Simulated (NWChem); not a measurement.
```csv
,SMILES,formula,geometry optimised at
A,[Cl][Ta]([Cl])([NH2])=[O],TaNH2OCl2,PBE0/def2-SVP
B,Sc1cncs1,C3H3NS2,PBE0/def2-SVP
C,[NH]=[Nb]([F])([F])[F],NbNHF3,PBE0/def2-SVP
D,[SiH2]([SiH2]F)F,Si2H4F2,PBE-D3(BJ)/def2-SVP
```

Task: Rank by dipole moment, lowest first, as NWChem gives it at PBE/def2-SVP; def2 core potentials past Kr. Flexible species stand in one conformer each, which need not be the lowest.

Result: C (1.12 D), B (1.53 D), D (1.80 D), A (3.67 D)
